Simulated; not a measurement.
All-electron atom: neutral tennessine in [Rn] 5f14 6d10 7s2 7p5 (a chosen configuration; the ground configuration is not known).

All-electron calculation, Dirac Kohn-Sham, LDA (Slater exchange, Perdew-Wang correlation), spin-unpolarised, spherical densities, point nucleus; open shells fill j = l - 1/2 first. Program: a radial shooting solver on a logarithmic mesh with Libxc functionals.

Energy parts (Ry):
total: -107624.3418
kinetic: 169936.3126
electron-nucleus: -313550.3862
Hartree: 37488.9424
exchange-correlation: -1499.2106

Orbitals (lengths in bohr, moments of r in powers of bohr; <r^-3> diverges for s and p1/2):
orbital  occ.  eigenvalue (Ry)      <r^4>       <r>  <r^-3>   <1/r>
1s1/2       2        -16093.58  4.458e-08  0.008834       -   222.2
2s1/2       2        -3350.208  5.160e-06   0.03633       -   60.52
2p1/2       2        -3244.911  2.655e-06   0.02789       -   59.86
2p3/2       4        -2203.736  9.608e-06   0.04239   87960   30.30
3s1/2       2        -906.5499  0.0001906   0.09751       -   20.56
3p1/2       2        -861.1315  0.0001539   0.09006       -   20.29
3p3/2       4        -606.9420  0.0003875    0.1160   24440   12.42
3d3/2       4        -546.6845  0.0002305   0.09855    4445   12.32
3d5/2       6        -506.4839  0.0002872    0.1053    2833   11.32
4s1/2       2        -265.3954   0.003582    0.2097       -   8.575
4p1/2       2        -244.1212   0.003453    0.2056       -   8.397
4p3/2       4        -170.5642   0.007582    0.2524    7315   5.739
4d3/2       4        -140.9586   0.007051    0.2432    1314   5.574
4d5/2       6        -129.8792   0.008420    0.2551   803.8   5.213
4f5/2       6        -91.14397   0.006633    0.2338   222.0   5.008
4f7/2       8        -87.83578   0.007200    0.2393   199.0   4.874
5s1/2       2        -72.68184    0.05008    0.4118       -   3.939
5p1/2       2        -63.20099    0.05440    0.4180       -   3.799
5p3/2       4        -41.34733     0.1171    0.5075    2168   2.773
5d3/2       4        -28.60012     0.1480    0.5310   357.5   2.578
5d5/2       6        -25.66342     0.1776    0.5560   213.9   2.427
5f5/2       6        -10.39657     0.3162    0.6205   46.52   2.091
5f7/2       8         -9.72440     0.3473    0.6351   41.04   2.036
6s1/2       2        -15.18655     0.7686    0.8183       -   1.783
6p1/2       2        -11.60426     0.9827    0.8651       -   1.660
6p3/2       4         -6.49091      2.433     1.082   479.5   1.230
6d3/2       4         -2.46428      5.902     1.311   57.89  0.9985
6d5/2       6         -2.00446      7.820     1.400   32.76  0.9284
7s1/2       2         -1.78798      22.68     1.871       -  0.7066
7p1/2       2         -0.91368      48.53     2.212       -  0.5898
7p3/2       3         -0.34855      226.4     3.180   42.19  0.3963

The highest occupied level is 7p3/2 at -4.742 eV. The density falls to 0.001 e/bohr^3 at r = 4.88 bohr. Summed over all electrons, <r^2> = 97.44 bohr^2, which gives a Langevin (diamagnetic) susceptibility term of -77.2 x 10^-6 cm^3/mol.

Time and hardware: the run behind this needed 0.26 s of wall time on one thread (processor not recorded).
